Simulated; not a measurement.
`C#CC#[C][AlH2]` + `C1N[SiH2]1` → `[AlH2][N]1C[SiH2]1` + `C#CC#C` at 298.15 K and 1 bar (ligand exchange at the Al–C bond).

Calculated with an electronic-structure code (gas phase, PBE0-D4/def2-TZVP geometries, no zero-point term in ΔE). CCSD(T)/CBS adds triple-zeta CCSD(T) − MP2 to the extrapolated MP2 energy (def2 sets, frozen cores). This one scheme is used for every species.

```
             species  CCSD(T)/CBS energy (Eh)  H − E (kJ/mol)  S (J/(mol·K))
    `C#CC#[C][AlH2]`               -395.89805           129.9          320.2
        `C1N[SiH2]1`               -384.79623           167.2          268.2
`[AlH2][N]1C[SiH2]1`               -627.44019           183.3          325.6
            `C#CC#C`               -153.27209           112.9          246.6
```

H − E and S are ideal-gas, rigid-rotor, harmonic terms from PBE0-D4/def2-TZVP, for one conformer and one mirror image of each species. 1 Eh = 2625.50 kJ/mol, R = 8.31446 J/(mol·K).

Question: By hand: ΔE, ΔH, ΔS and ΔG.

Answer: ΔE = (-627.44019) + (-153.27209) − (-395.89805) − (-384.79623) = -0.01800 Eh = -47.3 kJ/mol. Δ(H − E) = 183.3 + 112.9 − 129.9 − 167.2 = -0.9, so ΔH = -48.2 kJ/mol. ΔS = 325.6 + 246.6 − 320.2 − 268.2 = -16.2 J/(mol·K). ΔG = -48.2 − 298.15 × (-16.2)/1000 = -43.4 kJ/mol.

Question: By hand: the equilibrium constant, and the temperature at which ΔG would vanish if ΔH and ΔS stayed fixed.

Answer: log₁₀ K = −ΔG/(RT ln 10) = 7.6. ΔG = 0 at ΔH/ΔS = 2975 K, far beyond where these terms or the molecules hold.

ΔH outweighs TΔS. A doubt of 5 kJ/mol in ΔE shifts log₁₀ K by 0.9 here. Other conformers and mirror images would add mixing entropy, several J/(mol·K) or more a flexible species. These are equilibria of isolated gas molecules and say nothing of rates. Largest T1 diagnostic: 0.014 (customary marks: 0.02 for closed shells, 0.045 for open ones).

Wall-clock times of runs on species here (6 to 10 atoms): PBE0-D4/def2-TZVP relaxation (4 runs), 6.5 to 31 s each; PBE0-D4/def2-TZVP vibrational analysis (4 runs), 24 s to 3.7 min each. They ran on 2 to 4 threads of various Arm Neoverse and Intel Xeon processors. The hosts were shared, so the times are rough. The program was a development build.
